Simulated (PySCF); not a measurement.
One ligand changed at a time: L-Cu-X. All species are isolated molecules in the gas phase. One relaxed conformer stands for each flexible species; it need not be the lowest. Multiplicities are imposed; where one is given, others were not computed.

Calculation: TPSSh-D3(BJ)/def2-TZVP // TPSS-D3(BJ)/def2-SVP (PySCF). All candidates: neutral, multiplicity 1. 

```
Property         Result
-------------  --------
HOMO–LUMO gap   3.37 eV
HOMO           -5.39 eV
LUMO           -2.03 eV
```

Question: Identify which member has these values.
(A) [Cu(CNH)(H)]
(B) [Cu(C2H4)(CH3)]
(C) [Cu(H2O)(F)]
(D) [Cu(NH3)(Cl)]

Answer: B, [Cu(C2H4)(CH3)]. The others give [Cu(H2O)(F)]: 4.00 eV, -5.67 eV, -1.67 eV; [Cu(NH3)(Cl)]: 4.51 eV, -5.68 eV, -1.17 eV; [Cu(CNH)(H)]: 3.95 eV, -5.75 eV, -1.80 eV
